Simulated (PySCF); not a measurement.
Unrelated species, one level of theory. Computed with PySCF 2.14.0, density-fitted response routines, TDDFT PBE0/def2-SVPD, vertical, gas phase, core orbitals frozen in the response. Geometries: PBE0-D3(BJ)/def2-SVP; one conformer of each isolated species. Triplets are in the Tamm–Dancoff approximation. Atoms past krypton carry core potentials; spin–orbit coupling is left out. Ions are computed without counter-ions or solvent.

Task: Rank by computed HOMO energy, highest first.
A. `[CH2](CC)[GeH2][AsH]C`
B. `B(N)(P)Cl`
C. `B/C=C(\C)CC`
D. `B[C@@H]1CC[C@@H]1C`
E. `[O+]#[C-]->[W-]([OH])(<-[C-]#[O+])(<-[C-]#[O+])(<-[C-]#[O+])<-[C-]#[O+]`

Result: E (-1.56 eV), A (-6.77 eV), B (-7.38 eV), C (-7.59 eV), D (-8.07 eV).

| SMILES | HOMO (eV) | LUMO (eV) | first f ≥ 0.01 (nm) | α (au) | S1 (eV) | S1 mainly |
| --- | --- | --- | --- | --- | --- | --- |
| [O+]#[C-]->[W-]([OH])(<-[C-]#[O+])(<-[C-]#[O+])(<-[C-]#[O+])<-[C-]#[O+] | -1.56 | 1.92 | 532 | 147.9 | 2.33 | H→L (95%) |
| CC[CH2][GeH2][AsH]C | -6.77 | 0.04 | 219 | 117.4 | 5.65 | H→L (50%) |
| NB(P)Cl | -7.38 | -0.28 | 206 | 64.8 | 6.02 | H→L (95%) |
| B/C=C(\C)CC | -7.59 | -1.80 | 235 | 81.3 | 5.13 | H-1→L (96%) |
| B[C@@H]1CC[C@@H]1C | -8.07 | -1.23 | 198 | 73.1 | 5.23 | H→L (96%) |

H and L stand for HOMO and LUMO.

Run times: 5 timed runs behind this (TDDFT PBE0/def2-SVPD; inputs of 8 to 19 atoms) needed 20 to 95 s of wall time each (median 82 s), on one thread of Intel Xeon 6975P-C (where recorded). Some hosts were shared with other jobs, which can slow a run.
